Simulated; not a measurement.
Program: an electronic-structure code. Geometries: PBE0-D4/def2-TZVP. ΔE: electronic, gas phase. CBS: MP2 limit from def2 TZ/QZ plus the TZ coupled-cluster correction, frozen cores. Functionals use def2-TZVPP. B3LYP here is the variant with VWN-RPA as its local correlation; programs differ in this. For Ga outer-core shells are correlated without core-valence functions, which leaves a few kJ/mol of doubt a bond. Scalar relativity is left out up to krypton. One conformer a species, not always the lowest.

`C[NH][GaH][CH2]F` + `CCS` → `CC(C)S` + `[NH2][GaH][CH2]F`  (formal exchange of groups at a C–N bond)

```csv
level,ΔE (kcal/mol),difference from CCSD(T)/CBS
PBE-D4,-9.4,1.8
r2SCAN-D4,-10.5,0.7
PBE0-D4,-10.1,1.1
B3LYP-D4,-9.3,1.9
ωB97X-V,-10.3,0.9
ωB97M-V,-10.9,0.3
B2PLYP,-9.9,1.3
PBE,-9.2,2.0
r2SCAN,-10.4,0.8
PBE0,-9.9,1.3
B3LYP,-8.9,2.3
HF/def2-TZVPP,-9.7,1.5
MP2/def2-TZVPP,-11.7,-0.5
SCS-MP2/def2-TZVPP,-10.8,0.4
CCSD/def2-TZVPP,-10.5,0.7
CCSD(T)/def2-TZVPP,-10.6,0.6
HF/def2-QZVPP,-9.8,1.4
MP2/def2-QZVPP,-12.1,-0.9
SCS-MP2/def2-QZVPP,-11.2,0.0
HF/CBS(def2),-9.8,1.4
MP2/CBS(def2),-12.3,-1.1
CCSD/CBS(def2),-11.2,0.0
CCSD(T)/CBS,-11.2,0
```

Largest T1 diagnostic among the species: 0.014.

From PBE to PBE0 (25 % exact exchange), in def2-TZVPP and without D4, ΔE moves by −0.7 kcal/mol. In def2-TZVPP, CCSD(T) changes the Hartree–Fock value by −0.9 kcal/mol (the triples alone add −0.1 kcal/mol) and MP2 changes it by −2.0 kcal/mol.

CCSD(T)/CBS has its own doubt, a few kJ/mol and more with outer-core shells, so smaller differences from it don't rank the levels.

Wall times of runs on species here (9 to 12 atoms): PBE-D4/def2-TZVPP single point (4 runs), 1.4 to 2.5 s each; B3LYP-D4/def2-TZVPP single point (4 runs), 1.9 to 5 s each; MP2/def2-QZVPP single point (4 runs), 9.5 to 27 s each; PBE0-D4/def2-TZVP vibrational analysis (3 runs), 50 s to 5.5 min each. They ran on 4 threads of Arm Neoverse V2 or Intel Xeon Platinum 8259CL (where recorded). Some hosts were shared, and the program was a development build.
